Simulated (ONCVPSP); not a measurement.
Transferability test, ONCV potential for Lu

lutetium, optimised norm-conserving Vanderbilt (ONCV), made with ONCVPSP 4.0.1 (PBE, scalar-relativistic). Core [Kr], reference 4d10 4f14 5s2 5p6 5d1 6s2. Waves: 5s+6s: rc 1.80 bohr, ncon 4, nbas 7, qcut 6.9 1/bohr, 2 projectors; 5p: rc 1.55 bohr, ncon 5, nbas 10, qcut 4.3 1/bohr, 2 projectors, debl 2.4 Ha; 4d+5d: rc 1.05 bohr, ncon 4, nbas 8, qcut 12.5 1/bohr, 2 projectors; 4f: rc 1.15 bohr, ncon 5, nbas 10, qcut 16.3 1/bohr, 1 projector. Local part: polynomial inside 1.00 bohr (lpopt 1, dvloc0 6 Ha). Core correction: Teter function, fcfact 3, rcfact 1.4.

Energies are relative to the spin-unpolarised reference configuration 4d10 4f14 5s2 5p6 5d1 6s2; without spin polarisation the order of configurations can differ from experiment. Not all tests gave a result: 1 of 4 tests not solved or not reliable.

```csv
valence configuration,charge,ΔE all-electron (eV),error AE − PS (meV)
4d10 4f14 5s2 5p6 5d1 6s1,+1,7.366,-1.8
4d10 4f14 5s2 5p6 5d1 6s0,+2,20.645,-6.0
4d10 4f14 5s2 5p6 5d1 6s1 6p1,0,3.420,-0.6
```

Levels in the configuration 4d10 4f14 5s2 5p6 5d1 6s1 6p1:

| level | all-electron (eV) | pseudo (eV) |
| --- | --- | --- |
| 4d | -193.366 | -193.380 |
| 4f | -11.075 | -11.084 |
| 5s | -62.527 | -62.526 |
| 5p | -33.119 | -33.117 |
| 5d | -2.844 | -2.842 |
| 6s | -5.504 | -5.504 |
| 6p | -1.982 | -1.982 |

Time and hardware: the ONCVPSP run behind this took 8.2 s on one thread (processor not recorded).
